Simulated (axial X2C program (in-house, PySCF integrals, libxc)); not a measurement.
## Curves of LrCl⁺ from open-shell CI on d0 s1 p(π)0

Computed with an axial X2C code built on PySCF integrals: two-component X2C with atomic mean-field Coulomb and Gaunt terms, basis Lr dyall-v3z, Cl dyall-v3z (cores contracted in-house). Orbitals come from Hartree–Fock averaged over the configuration Lr d0 s1 p(π)0; CI then distributes these electrons over the d, s, p(π) shells of Lr.

Scan along the bond; masses Lr 262.110 u, Cl 34.969 u. Energies in cm⁻¹ from the lowest point; levels are followed by energy order within each Ω. Lowest level at 2.386 Å: 100% s1.

```json
{"R (Å)": "2.219", "(1)Ω=1/2": "2257", "(1)Ω=3/2": "21181", "(2)Ω=1/2": "23398", "(1)Ω=5/2": "23695"}
{"R (Å)": "2.302", "(1)Ω=1/2": "501", "(1)Ω=3/2": "19414", "(2)Ω=1/2": "21415", "(1)Ω=5/2": "21987"}
{"R (Å)": "2.386", "(1)Ω=1/2": "0", "(1)Ω=3/2": "18888", "(2)Ω=1/2": "20715", "(1)Ω=5/2": "21519"}
{"R (Å)": "2.481", "(1)Ω=1/2": "544", "(1)Ω=3/2": "19390", "(2)Ω=1/2": "21065", "(1)Ω=5/2": "22087"}
{"R (Å)": "2.577", "(1)Ω=1/2": "1925", "(1)Ω=3/2": "20722", "(2)Ω=1/2": "22276", "(1)Ω=5/2": "23482"}
{"R (Å)": "2.684", "(1)Ω=1/2": "4108", "(1)Ω=3/2": "22847", "(2)Ω=1/2": "24295", "(1)Ω=5/2": "25671"}
{"R (Å)": "2.815", "(1)Ω=1/2": "7321", "(1)Ω=3/2": "25997", "(2)Ω=1/2": "27344", "(1)Ω=5/2": "28890"}
```

(1) Fit the curves (1)Ω=1/2, (1)Ω=3/2, (2)Ω=1/2, (1)Ω=5/2 near their minima.

Dynamic correlation is missing, so gaps between terms are too wide and other configurations may lie lower; the lowest level listed is that of this model, not necessarily the ground state. For d shells the ligand-field splittings (σ, π, δ) and their order can be off by a thousand cm⁻¹ or more. At most 6 roots were kept for each Ω > 0 (twice that for Ω = 0) within 3.2 eV of the lowest, so higher up levels can be missing between those listed; levels with Ω > 0 are doubly degenerate and listed once, Ω = 0 levels singly. States that fill the shells left empty in the average are placed too high.

## Answers

(1) From the open-shell CI curves, Te from the lowest:

```csv
level,Te (cm⁻¹),Re (Å),ωe (cm⁻¹)
(1)Ω=1/2,0,2.385,380.1
(1)Ω=3/2,18888,2.387,375.8
(2)Ω=1/2,20700,2.401,372.8
(1)Ω=5/2,21519,2.382,379.5
```

Without dynamic correlation distances can be off by several hundredths of an Å (long for ionic bonds, short for multiple bonds) and the wavenumbers are rough.

Cost: 9 timed runs behind this (inputs of 2 atoms) needed 1.8 to 33 s of wall time each (median 2 s), on one thread of Arm Neoverse V1. The hosts were shared with other jobs.
